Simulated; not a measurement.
Results of a calculation; reference values are marked as such.
Kinetic energies: the exact non-interacting value of the Kohn-Sham orbitals and orbital-free approximations, as 100 (|E| - |E exact|)/|E exact|, negative where the magnitude is too small. Species: Si2+ [Ne] 3s2; Bh [Rn] 5f14 6d5 7s2; Tl+ [Hg]. Code: a radial shooting solver on a logarithmic mesh with Libxc functionals. Model: non-relativistic Kohn-Sham, exchange-only B88, spin-polarised, spherical densities, point nucleus. Every spin shell is full or empty, so the densities are truly spherical. Functionals are evaluated on that one density, not self-consistently.

[
 {"functional": "exact (hartree)", "Si2+": "288.003", "Bh": "36734.5", "Tl+": "18961.8"},
 {"functional": "Thomas-Fermi", "Si2+": "-7.57", "Bh": "-4.19", "Tl+": "-4.60"},
 {"functional": "TF + vW", "Si2+": "+55.97", "Bh": "+27.90", "Tl+": "+30.65"},
 {"functional": "TF + vW/9", "Si2+": "-0.51", "Bh": "-0.62", "Tl+": "-0.68"},
 {"functional": "TF + vW/5", "Si2+": "+5.14", "Bh": "+2.23", "Tl+": "+2.45"},
 {"functional": "LC94", "Si2+": "+0.15", "Bh": "+0.04", "Tl+": "+0.02"},
 {"functional": "APBEK", "Si2+": "+0.29", "Bh": "+0.06", "Tl+": "+0.05"},
 {"functional": "revAPBEK", "Si2+": "+0.68", "Bh": "+0.17", "Tl+": "+0.18"},
 {"functional": "Perdew 92", "Si2+": "-0.50", "Bh": "-0.62", "Tl+": "-0.67"},
 {"functional": "Thakkar", "Si2+": "-0.01", "Bh": "-0.85", "Tl+": "-0.78"},
 {"functional": "Pearson", "Si2+": "-1.73", "Bh": "-0.75", "Tl+": "-0.83"},
 {"functional": "PG1", "Si2+": "+26.36", "Bh": "+11.10", "Tl+": "+12.34"},
 {"functional": "DePristo-Kress", "Si2+": "+0.02", "Bh": "-0.19", "Tl+": "-0.20"}
]

Cost: 3 timed runs behind this took 0.1 to 0.33 s of wall time each, on one thread of Arm Neoverse V2. The hosts were shared with other jobs, which can slow a run.
